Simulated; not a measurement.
Ionisation ladder of osmium, from Os66+ to Os75+. Each ion is in the ground configuration listed by NIST, and IE = E(next ion) - E(this ion), with E = 0 for the bare nucleus. Calculated with a radial shooting solver on a logarithmic mesh with Libxc functionals: Dirac Kohn-Sham, PBE, spin-unpolarised, spherical densities, point nucleus; open shells are shared between the two j in proportion to 2j + 1.

| species | configuration | E (hartree) | IE, Delta-SCF (eV) | -e(HOMO) (eV) | HOMO | <r> HOMO (bohr) | IE, NIST (eV) | kind | error (eV) |
|---|---|---|---|---|---|---|---|---|---|
| Os66+ | [Ne] | -11755.6349 | 17127.2 | 16418.5 | 2p3/2 | 0.0680 | 16560 | theory | +567.2 |
| Os67+ | [He] 2s2 2p5 | -11126.2226 | 17486.8 | 16769.9 | 2p3/2 | 0.0676 | 16900 | theory | +586.8 |
| Os68+ | [He] 2s2 2p4 | -10483.5937 | 17848.3 | 17123.2 | 2p3/2 | 0.0672 | 17270 | theory | +578.3 |
| Os69+ | [He] 2s2 2p3 | -9827.6814 | 18211.1 | 17478.1 | 2p3/2 | 0.0668 | 17620 | theory | +591.1 |
| Os70+ | [He] 2s2 2p2 | -9158.4349 | 18574.7 | 17834.1 | 2p3/2 | 0.0664 | 19600 | theory | -1025.3 |
| Os71+ | [He] 2s2 2p1 | -8475.8277 | 18938.0 | 18190.2 | 2p3/2 | 0.0660 | 20030 | theory | -1092.0 |
| Os72+ | [He] 2s2 | -7779.8697 | 20650 | 20493 | 2s1/2 | 0.0711 | 20570 | theory | +79.8 |
| Os73+ | [He] 2s1 | -7021.0021 | 20956 | 20805 | 2s1/2 | 0.0708 | 20920.6 | theory | +34.9 |
| Os74+ | [He] | -6250.9001 | 84435 | 83778 | 1s1/2 | 0.0176 | 83976.2 | theory | +458.5 |
| Os75+ | 1s1 | -3147.9827 | 85661 | 85081 | 1s1/2 | 0.0176 | 85614.4 | theory | +46.6 |

Reference values: NIST Atomic Spectra Database (exp. = measured, semi-emp. = semi-empirical, theory = theoretical value adopted there). The ionisation energy per charge of the ion left behind rises most, in proportion, at Os74+ ([He]), from 283.18 to 1125.8 eV. Spin polarisation and multiplet splitting are left out, so open shells lie too high by an amount that depends on their filling. Sharing an open shell by 2j + 1 raises it above the true ground level by a part of the spin-orbit splitting, which enters the differences from NIST. Nuclear size, the Breit interaction and QED, all absent here, shift the 1s and 2s values of heavy ions.

Beside tabulated values, note that spin-unpolarised runs miss the spin-polarisation part of the exchange energy of open shells.

Cost: 10 timed runs behind this took 0.02 to 0.05 s of wall time each (median 0.04 s), on one thread (processor not recorded).
